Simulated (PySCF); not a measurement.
Someone meant to run HF/def2-SVP, TDA run with PySCF on H2BClO, singlet, at a GFN2-xTB geometry.

Input for PySCF:
```python
from pyscf import gto, scf, tdscf

mol = gto.Mole()
mol.atom = '''
    B    -0.727717   -0.300901    0.019578
    H    -1.385759   -1.124098    0.525186
    Cl    0.944526   -0.147153    0.450629
    O    -1.285701    0.494780   -0.874105
    H    -0.746993    1.171970   -1.290925
'''
mol.basis = 'def2-svp'
mol.charge = 0
mol.spin = 0
mol.verbose = 4
mol.build()

mf = scf.RHF(mol)
mf.max_cycle = 2
mf.kernel()
td = mf.TDA()
td.nstates = 5
td.kernel()
td.analyze()
```

It wrote (shortened):

```
Excited State   1:      8.13161 eV    152.47 nm  f=0.0001
      12 -> 17       -0.10625
      14 -> 17       -0.30098
      16 -> 17        0.62067
Excited State   2:      8.46329 eV    146.50 nm  f=0.0102
      14 -> 17       -0.62395
      14 -> 24        0.10017
      16 -> 17       -0.30032
Excited State   3:      9.16189 eV    135.33 nm  f=0.1308
      13 -> 17        0.11076
      15 -> 17       -0.65967
      16 -> 18        0.11509
Excited State   4:     10.01639 eV    123.78 nm  f=0.0081
      13 -> 18       -0.44276
      15 -> 18        0.53169
Excited State   5:     10.24162 eV    121.06 nm  f=0.0373
      12 -> 18       -0.23657
      14 -> 18       -0.51414
      14 -> 19        0.10828
      15 -> 17        0.11540
      16 -> 18        0.36321

** Transition electric dipole moments (AU) **
state          X           Y           Z        Dip. S.      Osc.
  1        -0.0066      0.0171      0.0193      0.0007      0.0001
  2         0.0547     -0.1427     -0.1612      0.0493      0.0102
  3         0.5894     -0.2464      0.4180      0.5828      0.1308
  4         0.0446     -0.1164     -0.1315      0.0328      0.0081
  5        -0.3731     -0.0782     -0.0573      0.1486      0.0373

** Transition velocity dipole moments (imaginary part, AU) **
state          X           Y           Z        Dip. S.      Osc.
  1        -0.0031      0.0082      0.0092      0.0002      0.0004
  2         0.0076     -0.0197     -0.0223      0.0009      0.0020
  3         0.0592     -0.0632      0.0760      0.0133      0.0263
  4         0.0356     -0.0929     -0.1049      0.0209      0.0378
  5        -0.1429     -0.0178     -0.0327      0.0218      0.0386

** Transition magnetic dipole moments (imaginary part, AU) **
state          X           Y           Z
  1         0.4911      0.4098     -0.1963
  2        -0.5502      0.7731     -0.8711
  3         0.1147     -0.2995     -0.3383
  4         0.5124      0.4971     -0.2663
  5         0.2546     -0.6647     -0.7508
```

### Question
What went wrong, and how is it mended?

### Answer
The response ran on an unconverged SCF. The run doesn't converge: `WARN: Ground state SCF is not converged`. Mend: converge the SCF first.
```diff
 mf = scf.RHF(mol)
-mf.max_cycle = 2
 mf.kernel()
```
The mended run converges to -560.08403 Eh.
